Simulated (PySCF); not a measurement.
How do the members of this family differ from one of them?

PySCF, CAM-B3LYP/def2-SVPD, density fitting, gas phase; each molecule at its own PBE0-D3(BJ)/def2-SVP geometry, one conformer. Singlet excitations by full TDDFT with frozen cores, triplets by Tamm–Dancoff TDDFT and ionisation energies by ΔSCF, from the lowest of the holes tried. 

Reference: `C=C[C@H]1CBCCC1`, with HOMO energy -8.63 eV, LUMO energy 0.33 eV, lowest singlet excitation 5.83 eV, lowest triplet excitation 4.41 eV, mean polarisability 94.4 au and vertical ionisation energy 9.41 eV.

Changes against it:

```
            molecule  Δ HOMO energy (eV)  Δ LUMO energy (eV)  Δ lowest singlet excitation (eV)  Δ lowest triplet excitation (eV)  Δ mean polarisability (au)  Δ vertical ionisation energy (eV)
[SiH3]N[C@@H]1CBCCC1               +0.60               -0.06                             -0.28                             +0.86                       +11.5                              -0.79
 [SiH3]C[C@H]1CBCCC1               -0.64               -0.01                             -0.04                             +0.90                       +15.9                              +0.48
ClB(Cl)[C@@H]1CBCCC1               -0.92               -0.63                             -0.01                             +0.97                       +12.7                              +0.80
     CS[C@@H]1CBCCC1               +1.08               -0.10                             -0.46                             +0.69                        +9.2                              -1.09
```

Rows whose labels were lost:

```
row  Δ HOMO energy (eV)  Δ LUMO energy (eV)  Δ lowest singlet excitation (eV)  Δ lowest triplet excitation (eV)  Δ mean polarisability (au)  Δ vertical ionisation energy (eV)
  P               -0.04               -0.04                             -0.10                             +0.91                        -6.7                               0.00
  Q               -0.86               -0.08                             +0.03                             +0.96                        +1.9                              +0.78
```

Q: Which row belongs to which of `CO[C@H]1CBCCC1` and `ClC[C@H]1CBCCC1`?

A: P = `CO[C@H]1CBCCC1` and Q = `ClC[C@H]1CBCCC1`. P and Q are told apart most clearly by the mean polarisability (-6.7 against +1.9 au).

Q: Which row has the smallest HOMO–LUMO gap and which the largest, and does the HOMO or the LUMO shift more there?

A: Smallest, counted from the reference: `CS[C@@H]1CBCCC1`, -1.18 eV (HOMO +1.08, LUMO -0.10), the larger shift being that of the HOMO. Largest: Q, +0.78 eV (HOMO -0.86, LUMO -0.08), the larger shift being that of the HOMO.

Timing: 7 timed runs behind this (TDDFT CAM-B3LYP/def2-SVPD; inputs of 19 to 23 atoms) took 3 to 21 min of wall time each (median 7.3 min), on one thread of various Intel Xeon processors. The hosts were shared with other jobs, which can slow a run.
